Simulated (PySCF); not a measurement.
## Electron correlation in Mt(94+) (meitnerium, charge +94)

[Ne] 3s2 3p3, high-spin 4S determinant. Calculation: PySCF 2.14, in an even-tempered Gaussian basis (16 s from 41 bohr⁻², ratio 2.5; 13 p from 53 bohr⁻², ratio 2.5; 4 d from 200 bohr⁻², ratio 2.7; 4 f from 290 bohr⁻², ratio 2.7); scalar relativity by spin-free X2C-1e. Frozen: 1s2; 13 electrons correlated; the 18 highest virtual orbitals of each spin left out.

```tsv
level	correlation energy (mhartree)
CCSD	-641.86
(T)	-0.15
CCSD(T)	-642.01
```

Diagnostics: T1 = 4.4e-05, D1 = 0.0001, largest double amplitude 0.007.

Spin-orbit coupling is strong in this species (close to jj coupling), so the high-spin LS determinant is a model state, not a physical level.

Cost of the coupled-cluster step: about 18 core-seconds, for 13 correlated electrons.

Iterations:

```
CC2 = 0
CCSD nocc = (np.int64(8), np.int64(5)), nmo = (84, 84)
frozen orbitals [[0, 85, 86, 87, 88, 89, 90, 91, 92, 93, 94, 95, 96, 97, 98, 99, 100, 101, 102], [0, 85, 86, 87, 88, 89, 90, 91, 92, 93, 94, 95, 96, 97, 98, 99, 100, 101, 102]]
max_cycle = 100
direct = 0
conv_tol = 1e-08
conv_tol_normt = 1e-06
diis_space = 8
diis_start_cycle = 0
Init t2, MP2 energy = -0.638033467528824
Init E_corr(UCCSD) = -0.638033467528824
cycle = 1  E_corr(UCCSD) = -0.641561444336117  dE = -0.00352797681  norm(t1,t2) = 0.0011307
cycle = 2  E_corr(UCCSD) = -0.641844256209025  dE = -0.000282811873  norm(t1,t2) = 7.85398e-05
cycle = 3  E_corr(UCCSD) = -0.64186291035337  dE = -1.86541443e-05  norm(t1,t2) = 5.64226e-06
cycle = 4  E_corr(UCCSD) = -0.64186289216459  dE = 1.81887791e-08  norm(t1,t2) = 6.49293e-08
cycle = 5  E_corr(UCCSD) = -0.641862891687511  dE = 4.77079931e-10  norm(t1,t2) = 6.00974e-10
UCCSD converged
E(UCCSD) = -30438.39730822975  E_corr = -0.6418628916875105
UCCSD(T) correction = -0.00015476461788646
```

At this charge the one-electron X2C treatment keeps the bare 1/r₁₂, with no two-electron picture change or Breit term. The effect here is smaller than on the frozen 1s shell; and a scalar Hamiltonian misses the large spin-orbit splitting of the p shells, which matters for ns² → np² pairs.

Spin-orbit coupling is strong in this species, so the high-spin LS determinant is a model state.
